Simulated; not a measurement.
Here is a job for the program.
Input:
```yaml
crystal:
  periodic: [false, false, false]
  atoms:
    - {symbol: C, position_ang: [0.10210539, 0.67520826, 0.00485216]}
    - {symbol: C, position_ang: [1.34731481, 1.04507097, 0.01187153]}
    - {symbol: Cl, position_ang: [-0.73486159, -0.75123729, -0.00767688]}
    - {symbol: H, position_ang: [2.19266263, 0.35806744, 0.01041576]}
    - {symbol: H, position_ang: [1.60346329, 2.09129104, 0.01974902]}
basis:
  gaussian:
    orbitals: def2-QZVP.json
hamiltonian:
  xc: hf
magnetization: {spin_polarized: true, initial_magnetization: 1}
```
The basis file holds def2-QZVP in the JSON format of the Basis Set Exchange.

**Question.** What does this run give for the total energy, <S^2>?

**Answer.** 
The total energy comes out as -536.3690 Eh and the <S^2> comes out as 0.938.
